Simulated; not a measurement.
The first iterations of a band of CH₉AlOSi₂ (14 atoms, charge 0, multiplicity 1).

Method: UKS PBE0-D4/STO-3G.

```
movable images  : 9
climbing image  : yes
spring          : 5.0 eV/Å²
optimiser       : quadratic models (default)
start path      : through a guess of the saddle point
force threshold : 0.05 eV/Å
iteration limit : 24
end points      : relaxed
```

First end point:

```xyz
14
Properties=species:S:1:pos:R:3
O 0.388 1.201 1.362
Si -0.396 0.816 -0.139
Al -2.698 0.985 -0.111
C 0.206 -0.933 -0.481
Si 1.954 -1.242 0.109
H 0.258 2.207 1.448
H 0.209 1.653 -1.167
H -3.527 0.072 0.747
H -3.402 2.007 -0.960
H 0.157 -1.123 -1.558
H -0.455 -1.667 -0.011
H 2.436 -2.505 -0.400
H 2.015 -1.291 1.550
H 2.842 -0.206 -0.362
```

Last end point:

```xyz
14
Properties=species:S:1:pos:R:3
O -0.008 1.078 1.381
Si -0.293 1.198 -0.585
Al -2.582 0.924 -0.364
C 0.108 -0.701 -0.702
Si 1.878 -1.076 -0.241
H 0.264 2.000 1.695
H 0.865 0.564 1.490
H -3.335 1.220 0.916
H -3.489 0.561 -1.518
H -0.038 -1.002 -1.746
H -0.541 -1.359 -0.111
H 2.173 -2.476 -0.031
H 2.162 -0.423 1.033
H 2.823 -0.537 -1.188
```

| iteration | highest image above the first end (eV) | largest band force component (eV/Å) |
| --- | --- | --- |
| 1 | 5.937 | 19.258 |
| 2 | 4.072 | 5.938 |
| 3 | 3.650 | 2.419 |
| 4 | 3.505 | 1.227 |
| 5 | 3.478 | 1.079 |
| 6 | 3.479 | 0.466 |

Problem. Does the band converge within its limit, and where does its top end?

Solution. The forces met the threshold. It ended after 18 iterations with the highest image 3.397 eV above the first end. A structure lower than the first end lies on the path between it and the top, so the climb from that side starts below the end, which may itself be a saddle point or a shallow side well. Neighbouring images differ by up to 2.7 eV, so the band resolves the path poorly. A vibrational analysis at the climbing image gives one clearly imaginary mode, 1080i cm⁻¹: a first-order saddle point. The orbitals stay closed-shell, which can raise the energy where a bond breaks towards radicals; this wasn't checked here. Limits of this set-up: minimal basis.

The run took 15 min on 1 thread of Arm Neoverse V1, with other jobs on the host, peak memory 0.18 GiB.
